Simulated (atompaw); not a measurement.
## Logarithmic derivatives: In, PAW (atompaw)

indium, PAW, made with atompaw 4.2.0.5 (LDA (PW92), scalar-relativistic). Core [Ar] 3d10, reference 4s2 4p6 4d10 5s2 5p1. Waves: 4s (bound): rc 1.60 bohr; 5s (bound): rc 1.20 bohr; 4p (bound): rc 1.40 bohr; 5p (bound): rc 1.90 bohr; 4d (bound): rc 1.90 bohr; 4d channel at 1.75 Ry: rc 1.90 bohr. Local part: bessel scheme, radius 1.45 bohr. Core correction: smooth core density matched at 1.05 bohr. Augmentation charge: sinc compensation charge, radius 1.55 bohr; PAW radius 1.90 bohr; waves and projectors: custom polynom gramschmidtortho.

The phase is arctan(r·u′/u) with u = r·R(r), unwrapped; energies in Ry, scanned from -11 to 5 Ry. A pole is an energy at which the radial function vanishes at the test radius. The pseudo phase is shifted by a multiple of π to meet the all-electron one at the reference energy, and phase errors are pseudo minus all-electron; the curves can meet again beyond the range given. Levels narrower than the energy grid can be missing from the lists of poles.

Question: For each channel, where are the poles, and over which energies does the pseudopotential scatter like the atom?

Answer:

```json
{"channel": "s", "radius (bohr)": "1.91", "reference energy (Ry)": "-0.62", "poles, all-electron": "-8.69", "poles, pseudo": "-8.69", "unbroken range about the reference energy with phases within 0.05 rad": "the whole range", "phase error 1 Ry above the reference energy (rad)": "-0.002"}
{"channel": "p", "radius (bohr)": "1.91", "reference energy (Ry)": "-0.20", "poles, all-electron": "-5.54", "poles, pseudo": "-5.54", "unbroken range about the reference energy with phases within 0.05 rad": "the whole range", "phase error 1 Ry above the reference energy (rad)": "+0.000"}
{"channel": "d", "radius (bohr)": "1.91", "reference energy (Ry)": "-1.38", "poles, all-electron": "-0.72", "poles, pseudo": "-0.71", "unbroken range about the reference energy with phases within 0.05 rad": "below 3.7", "phase error 1 Ry above the reference energy (rad)": "+0.001"}
```

Phases in the d channel:

| E (Ry) | all-electron | pseudo |
| --- | --- | --- |
| -11.00 | 1.410 | 1.414 |
| -10.52 | 1.406 | 1.410 |
| -10.04 | 1.401 | 1.406 |
| -9.56 | 1.397 | 1.402 |
| -9.08 | 1.392 | 1.397 |
| -8.60 | 1.387 | 1.391 |
| -8.12 | 1.381 | 1.386 |
| -7.64 | 1.374 | 1.379 |
| -7.16 | 1.367 | 1.372 |
| -6.68 | 1.358 | 1.363 |
| -6.20 | 1.348 | 1.353 |
| -5.72 | 1.337 | 1.342 |
| -5.24 | 1.323 | 1.329 |
| -4.76 | 1.306 | 1.312 |
| -4.28 | 1.285 | 1.290 |
| -3.80 | 1.256 | 1.261 |
| -3.32 | 1.212 | 1.219 |
| -2.84 | 1.140 | 1.147 |
| -2.36 | 0.982 | 0.990 |
| -1.88 | 0.399 | 0.408 |
| -1.40 | -1.082 | -1.082 |
| -0.92 | -1.500 | -1.499 |
| -0.44 | -1.637 | -1.635 |
| 0.04 | -1.713 | -1.711 |
| 0.52 | -1.769 | -1.768 |
| 1.00 | -1.821 | -1.821 |
| 1.48 | -1.876 | -1.876 |
| 1.96 | -1.941 | -1.941 |
| 2.44 | -2.026 | -2.025 |
| 2.92 | -2.150 | -2.143 |
| 3.40 | -2.346 | -2.322 |
| 3.88 | -2.681 | -2.611 |
| 4.36 | -3.201 | -3.049 |
| 4.84 | -3.724 | -3.538 |

The atompaw run behind this needed 2.7 s (wall time) on one thread (processor not recorded).
